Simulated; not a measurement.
C3H2F4 (`F/C=C/C(F)(F)F`). Charge 0, multiplicity 1.

```xyz
9

F     0.515   -2.185   -1.250
C     0.336   -0.905   -0.955
C    -0.032   -0.519    0.251
C    -0.232    0.914    0.583
F    -1.487    1.147    0.996
F     0.001    1.723   -0.458
F     0.578    1.301    1.579
H     0.523   -0.245   -1.794
H    -0.203   -1.230    1.049
```

**Question.** List the harmonic frequencies (cm⁻¹, unscaled) at PBE0-D4/def2-TZVP. (Estimate.)

**Answer.** The calculation gave: 85, 195, 197, 393, 415, 425, 564, 589, 704, 871, 900, 969, 1126, 1174, 1222, 1271, 1341, 1359, 1772, 3230, 3233.

**Question.** Is this a minimum?

**Answer.** Yes, all 21 modes are real.

**Question.** Give the ideal-gas thermochemistry at 298.15 K and 1 bar (rigid rotor, harmonic oscillator; point group Cs, symmetry number 1).

**Answer.** Zero-point energy 131.8 kJ/mol; H(298) − E = 150.9 kJ/mol; entropy 337.5 J/(mol·K), of which translation 167.9, rotation 116.1, vibration 53.5; G(298) − E = 50.3 kJ/mol. Modes under 100 cm⁻¹ are hindered rotations or soft bends, so the harmonic entropy is rough.

**Question.** And at 400, 500, 600, 800 and 1000 K?

**Answer.** 
```
T (K)  H − E (kJ/mol)  S (J/mol/K)  G − E (kJ/mol)
  400           162.0        369.3            14.3
  500           174.6        397.4           -24.1
  600           188.6        423.0           -65.1
  800           219.7        467.5          -154.3
 1000           253.5        505.2          -251.7
```

**Question.** Rotational constants (cm⁻¹)?

**Answer.** 0.1793, 0.04893, 0.04808.

Wall-clock times of runs on this molecule (9 atoms): PBE0-D4/def2-TZVP relaxation, 7.5 s; PBE0-D4/def2-TZVP vibrational analysis, 76 s. They ran on one NVIDIA H100 GPU, with 2 threads (processor not recorded). Some GPUs were shared, so the times are rough. The program was a development build.
